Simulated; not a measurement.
`C[Si](Cl)(Cl)I`. The species carries charge 0 and has multiplicity 1. I: def2 effective core potential. The structure was optimised at the PBE0-D4/def2-TZVP level.

```xyz
8

C     0.961   -0.435   -0.168
Si   -0.668    0.371    0.150
Cl   -0.892    0.743    2.145
Cl   -0.775    2.155   -0.841
I    -2.495   -1.048   -0.593
H     1.767    0.220    0.172
H     1.081   -0.624   -1.236
H     1.019   -1.383    0.370
```

Problem. What is the dipole moment at r2SCAN/def2-TZVPP? (Best estimate.)

Solution. The program gave: 1.85 D, with components (1.58, -0.89, -0.36) D in this frame, pointing from negative to positive charge.

Problem. And with PBE, B3LYP, ωB97M-V? (An estimate is asked.)

Solution. The calculation gave: PBE 1.78 D, B3LYP 1.81 D, ωB97M-V 1.82 D.

Problem. Give the Mulliken charges with r2SCAN, ωB97M-V, PBE in def2-TZVPP. (Best estimate.)

Solution. The program gave:
```csv
atom,r2SCAN,ωB97M-V,PBE
C1,-0.31,-0.42,-0.37
Si2,0.60,0.46,0.47
Cl3,-0.22,-0.17,-0.18
Cl4,-0.22,-0.17,-0.18
I5,-0.15,-0.11,-0.12
H6,0.10,0.14,0.13
H7,0.10,0.14,0.13
H8,0.10,0.14,0.13
```

B3LYP here is the variant with VWN-RPA as its local correlation; programs differ in this.

Wall-clock times of runs on this molecule (8 atoms): PBE0-D4/def2-TZVPP single point, 3.7 s; B97M-V/def2-TZVPP single point, 5 s; wB97M-V/def2-TZVPP single point, 7.5 s; PBE0-D4/def2-TZVP relaxation, 20 s; PBE0-D4/def2-TZVP vibrational analysis, 96 s. They ran on 4 threads of Intel Xeon Platinum 8581C. The hosts were shared, so the times are rough. The program was a development build.
